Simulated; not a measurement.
Ionisation ladder of lawrencium, from Lr88+ to Lr102+. Each ion is in the ground configuration listed by NIST, and IE = E(next ion) - E(this ion), with E = 0 for the bare nucleus. Calculated with a radial shooting solver on a logarithmic mesh with Libxc functionals: Dirac Kohn-Sham, exchange-only PBE, spin-unpolarised, spherical densities, finite nucleus; open shells fill j = l - 1/2 first; Fermi nuclear charge, rms radius 5.95 fm (estimated from 0.836 A^(1/3) + 0.57 fm).

species  configuration  IE, Delta-SCF (eV)  <r> HOMO (bohr)  IE, NIST (eV)    kind  error (eV)
Lr88+     [Ne] 3s2 3p3             13291.2            0.125          13300  theory        -8.8
Lr89+     [Ne] 3s2 3p2             15413.9            0.107          15300  theory      +113.9
Lr90+     [Ne] 3s2 3p1             15630.8            0.107          15600  theory       +30.8
Lr91+         [Ne] 3s2             16102.7            0.115          16000  theory      +102.7
Lr92+         [Ne] 3s1             16299.8            0.115          16200  theory       +99.8
Lr93+             [Ne]               32465           0.0482          32400  theory       +64.7
Lr94+     [He] 2s2 2p5               32955           0.0480          32900  theory       +54.8
Lr95+     [He] 2s2 2p4               33446           0.0478          33400  theory       +46.0
Lr96+     [He] 2s2 2p3               33938           0.0476          33900  theory       +37.7
Lr97+     [He] 2s2 2p2               41803           0.0362          41600  theory      +203.1
Lr98+     [He] 2s2 2p1               42456           0.0360          42300  theory      +156.3
Lr99+         [He] 2s2               43354           0.0455          43200  theory      +153.7
Lr100+        [He] 2s1               43842           0.0453          43759  theory       +82.6
Lr101+            [He]              171211           0.0114         170116  theory     +1095.0
Lr102+             1s1              173149           0.0113         172928  theory      +221.4

Reference values: NIST Atomic Spectra Database (exp. = measured, semi-emp. = semi-empirical, theory = theoretical value adopted there). The ionisation energy per charge of the ion left behind rises most, in proportion, at Lr101+ ([He]), from 434.07 to 1678.5 eV. Spin polarisation and multiplet splitting are left out, so open shells lie too high by an amount that depends on their filling.

Beside tabulated values, note that spin-unpolarised runs miss the spin-polarisation part of the exchange energy of open shells.

Cost: 15 timed runs behind this took 0.01 to 0.05 s of wall time each (median 0.03 s), on one thread (processor not recorded).
